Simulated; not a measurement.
Reactions of CH$_{7}$B$_{2}$FOSi, SMILES `BBO[SiH](C)F`.

Calculated with an electronic-structure code (gas phase, PBE0-D4/def2-TZVP geometries, no zero-point term in ΔE). CCSD(T)/CBS adds triple-zeta CCSD(T) − MP2 to the extrapolated MP2 energy (def2 sets, frozen cores). This one scheme is used for every species. Functionals use def2-TZVPP. For Se outer-core shells are correlated without core-valence functions, which leaves a few kJ/mol of doubt a bond. Scalar relativity is left out up to krypton. Each species was taken in one conformer, which may not be the lowest.

```
                                                             reaction  r2SCAN-D4 (kcal/mol)  ωB97M-V (kcal/mol)  MP2/CBS(def2) (kcal/mol)  CCSD/CBS(def2) (kcal/mol)
                    `BBO[SiH](C)F` + `CBCl` → `BCBCl` + `BO[SiH](C)F`                  -8.6                -9.5                     -10.9                       -8.8
`BBO[SiH](C)F` + `OB[SiH2][AlH2]` → `BOB[SiH2][AlH2]` + `BO[SiH](C)F`                 -33.2               -33.0                     -33.9                      -32.4
                          `BBO[SiH](C)F` + H₂O → `BBO` + `C[SiH](O)F`                  -1.8                -1.7                      -0.4                       -0.4
                          `BBO[SiH](C)F` + CH₄ → `BBC` + `C[SiH](O)F`                  28.2                28.9                      29.4                       29.4
                          `BBO[SiH](C)F` + PH₃ → `C[SiH](F)P` + `BBO`                  20.7                21.9                      21.7                       22.7
                             `BBO[SiH](C)F` + H₂ → `C[SiH2]F` + `BBO`                  22.3                21.5                      23.3                       21.5
                            `BBO[SiH](C)F` + H₂ → `BB` + `C[SiH](O)F`                  23.2                23.3                      24.7                       23.0
                  `BBO[SiH](C)F` + `N=C=N` → `BN=C=N` + `BO[SiH](C)F`                 -33.9               -33.5                     -35.3                      -32.7
                     `BBO[SiH](C)F` + H₂Se → `C[SiH](F)[SeH]` + `BBO`                   9.1                 9.8                       8.4                       10.3
                `BBO[SiH](C)F` + `CC(N)F` → `BNC(C)F` + `BO[SiH](C)F`                 -38.3               -39.4                     -40.5                      -38.4
```

(1) Give the CCSD(T)/CBS values in the same order. (Best estimate.)

Largest T1 diagnostic: 0.017, for `N=C=N`.

Results:

(1) Computed: -9.2, -32.6, -0.4, 29.4, 21.8, 22.0, 23.9, -33.0, 9.6, -39.0 kcal/mol.

Wall times of runs on species here (2 to 13 atoms): PBE0-D4/def2-TZVPP single point (22 runs), 0.05 to 4.6 s each on 2 to 4 threads; r2SCAN-D4/def2-TZVPP single point (22 runs), 0.2 to 7 s each on 2 to 4 threads; B97M-V/def2-TZVPP single point (21 runs), 0.15 to 14 s each on 2 to 4 threads; PBE0-D4/def2-TZVP relaxation (22 runs), 0.15 s to 2.9 min each on 2 to 4 threads; CCSD(T)/def2-TZVPP single point (22 runs), 0.1 s to 18 min each on 2 to 4 threads, plus one NVIDIA H100 GPU for one of the runs; PBE0-D4/def2-TZVP vibrational analysis (21 runs), 0.15 s to 3.7 min each on 2 to 4 threads. They ran on various AMD EPYC and Arm Neoverse processors (where recorded). Some hosts and some GPUs were shared with other jobs. The program was a development build.
